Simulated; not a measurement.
Reactions of C₂H₇OSb (`[CH3][Sb]([CH3])[OH]`).

Calculated with an electronic-structure code (gas phase, PBE0-D4/def2-TZVP geometries, no zero-point term in ΔE). CCSD(T)/CBS is the MP2 limit (def2-TZVPP, def2-QZVPP) plus CCSD(T) − MP2 in def2-TZVPP, frozen cores. This one scheme is used for every species, atoms too. DFT in def2-TZVPP. Open shells (•) are unrestricted, without spin–orbit coupling. Spin–orbit coupling would lower the free atoms: a little for C, O. def2 core potentials past Kr. For Ga, Sb outer-core shells are correlated without core-valence functions, so the limit isn't a true one: a few kJ/mol of doubt a bond, and 10 to 20 or more in all where bonds break to atoms. Scalar relativity is left out up to krypton. Each species was taken in one conformer, which may not be the lowest.

```tsv
reaction	CCSD(T)/CBS(def2) (kcal/mol)
`[CH3][Sb]([CH3])[OH]` + `[OH][AlH][Cl]` → `C[O][AlH][Cl]` + `[CH3][SbH][OH]`	23.7
`[CH3][Sb]([CH3])[OH]` + `OB([SiH3])O[SiH3]` → `[CH3][Sb]([CH3])[SiH3]` + `OB(O)O[SiH3]`	-37.8
`[CH3][Sb]([CH3])[OH]` + `CSC=S` → `CCSC=S` + `[CH3][SbH][OH]`	?
`[CH3][Sb]([CH3])[OH]` → `CO[CH2][SbH2]`	?
`[CH3][Sb]([CH3])[OH]` → `[CH2]` (triplet) + `[CH3][SbH][OH]`	113.3
`[CH3][Sb]([CH3])[OH]` → 2 C• + 7 H• + O• + Sb•	?
`[CH3][Sb]([CH3])[OH]` + SiH₄ → `[CH3][Sb]([CH3])[SiH3]` + H₂O	-3.2
`[CH3][Sb]([CH3])[OH]` → `C[CH2][SbH][OH]`	10.9
`[CH3][Sb]([CH3])[OH]` + `[F][GaH2]` → `[CH3][Sb]([OH])[GaH2]` + `CF`	33.7
`[CH3][Sb]([CH3])[OH]` + `FC1(F)C[SiH2]1` → `[CH3][SbH][CH3]` + `OC1[SiH2]C1(F)F`	32.7
```

Fill in the missing values. (An estimate is asked.)

The calculation gave: `[CH3][Sb]([CH3])[OH]` + `CSC=S` → `CCSC=S` + `[CH3][SbH][OH]`: +8.0 kcal/mol; `[CH3][Sb]([CH3])[OH]` → `CO[CH2][SbH2]`: +46.7 kcal/mol; `[CH3][Sb]([CH3])[OH]` → 2 C• + 7 H• + O• + Sb•: +922.1 kcal/mol.

Largest T1 diagnostic: 0.016, for `CSC=S`.

Wall-clock times of runs on species here (3 to 13 atoms): PBE0-D4/def2-TZVPP single point (20 runs), 0.2 to 6.5 s each; MP2/def2-QZVPP single point (14 runs), 14 to 54 s each; PBE0-D4/def2-TZVP relaxation (20 runs), 0.8 to 64 s each; CCSD(T)/def2-TZVPP single point (20 runs), 0.3 s to 9.3 min each. They ran on 2 to 4 threads of various AMD EPYC and Arm Neoverse processors (where recorded). Some hosts were shared, and the program was a development build.
